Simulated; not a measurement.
Species: Bh VI. Configuration: [Rn] 5f14 6d2.

All-electron calculation, scalar-relativistic Kohn-Sham, Slater X-alpha with alpha = 0.667, spin-unpolarised, spherical densities, finite nucleus; Fermi nuclear charge, rms radius 5.97 fm (estimated from 0.836 A^(1/3) + 0.57 fm). Program: a radial shooting solver on a logarithmic mesh with Libxc functionals.

Energy parts (Ry):
part                    energy
total              -82887.7888
kinetic            105693.1482
electron-nucleus  -216960.5235
Hartree             29565.1287
exchange            -1185.5423

Orbitals (lengths in bohr, moments of r in powers of bohr; r(max) is where P^2 peaks; r(90%) holds 90 % of the orbital's charge):
orbital  occ.  eigenvalue (Ry)    r(max)  r(90%)      <r^2>
1s          2        -12479.81  0.005946  0.0202  0.0001651
2s          2        -2487.732   0.03750  0.0707   0.002415
2p          6        -1930.059   0.03390  0.0725   0.002398
3s          2        -660.5714    0.1077   0.172    0.01561
3p          6        -510.6686    0.1147   0.187    0.01809
3d         10        -410.3211   0.09467   0.177    0.01533
4s          2        -186.1007    0.2387   0.356    0.07005
4p          6        -137.4794    0.2633   0.397    0.08642
4d         10        -99.27337    0.2659   0.419    0.09317
4f         14        -62.41157    0.2249   0.415    0.08552
5s          2        -48.68249    0.4787   0.698     0.2754
5p          6        -32.68134    0.5429   0.807     0.3640
5d         10        -19.09708    0.6002   0.938     0.4775
5f         14         -6.65117    0.6860    1.26     0.7992
6s          2        -11.16093    0.9735    1.48      1.220
6p          6         -7.13026     1.180    1.85      1.882
6d          2         -3.91253     1.541    2.55      3.473

The highest occupied level is 6d at -53.233 eV. The electron density at the nucleus is 2.554e+07 e/bohr^3 (large components only). Summed over all electrons, <r^2> = 42.48 bohr^2, which gives a Langevin (diamagnetic) susceptibility term of -33.6 x 10^-6 cm^3/mol.

Run time: the run behind this took 0.15 s of wall time on one thread (processor not recorded).
